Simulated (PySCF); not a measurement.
Choosing a molecule for a target property.

All species are isolated and taken at one optimised geometry, non-relativistic unless stated; the electronic structure was computed with PySCF and density fitting.

Dipoles, sizes and rotational constants follow the conformer. The torsions of the flexible species, by atom-mapped SMILES:
- `[CH2:1]=[CH:2][n:3]1[n:4][n:5][c:6]([CH3:7])[c:8]1[CH2:9][CH3:10]`: C1–C2–N3–N4 2°, C6–C8–C9–C10 -99°
- `[F:1][C:2]([F:3])([F:4])[S:5][C:6]1=[CH:7][CH2:8]1`: F1–C2–S5–C6 60°, C2–S5–C6–C7 180°
- `[CH3:1][O:2][C:3]([C:4](=[O:5])[F:6])=[C:7]([CH3:8])[CH3:9]`: C1–O2–C3–C4 70°, O2–C3–C4–O5 -177°
- `[CH3:1][CH2:2]/[CH:3]=[C:4](/[O:5][CH3:6])[C:7](=[O:8])[F:9]`: C1–C2–C3–C4 99°, C3–C4–O5–C6 0°, C3–C4–C7–O8 -6°
- `[CH2:1]=[CH:2][C@:3]([CH3:4])([CH2:5][F:6])[O:7][CH:8]=[O:9]`: C1–C2–C3–C4 52°, C2–C3–C5–F6 60°, C2–C3–O7–C8 177°, C3–O7–C8–O9 -2°

Task: Wanted: smallest rotational constant above 1.07 GHz (GFN2-xTB) and HOMO–LUMO gap above 6 eV (PBE0/pcSseg-1), at GFN2-xTB geometries. Which candidate meets both?
A. `FC(F)(F)SC1=CC1`
B. `CO/C(C(F)=O)=C/CC`
C. `C=C[C@](C)(CF)OC=O`
D. `C=Cn1nnc(C)c1CC`
E. `COC(C(=O)F)=C(C)C`

Result: A. Computed values:
```
           species  smallest rotational constant  HOMO–LUMO gap
   C=Cn1nnc(C)c1CC                     0.786 GHz        5.83 eV
 CO/C(C(F)=O)=C/CC                     0.837 GHz        5.55 eV
 COC(C(=O)F)=C(C)C                     0.928 GHz        5.72 eV
C=C[C@](C)(CF)OC=O                     1.038 GHz        7.62 eV
   FC(F)(F)SC1=CC1                     1.111 GHz        6.61 eV
```

Task: Wanted: HOMO energy above -7 eV (PBE0/pcSseg-1) and dipole moment above 4 D (PBE0/pcSseg-1), at GFN2-xTB geometries. Which candidate meets both?
A. `C=Cn1nnc(C)c1CC`
B. `FC(F)(F)SC1=CC1`
C. `CC/C=C(/OC)C(=O)F`
D. `COC(C(=O)F)=C(C)C`

Result: A. Computed values:
```csv
species,HOMO energy,dipole moment
COC(C(=O)F)=C(C)C,-7.32 eV,3.60 D
CC/C=C(/OC)C(=O)F,-7.15 eV,4.38 D
FC(F)(F)SC1=CC1,-6.94 eV,1.39 D
C=Cn1nnc(C)c1CC,-6.83 eV,4.56 D
```

Time and hardware: 5 timed runs behind this (PBE0/pcSseg-1 NMR shielding; inputs of 11 to 21 atoms) needed 19 to 65 s of wall time each (median 34 s), on one thread of various Arm Neoverse and Intel Xeon processors (where recorded). Some hosts were shared, so the times are rough.
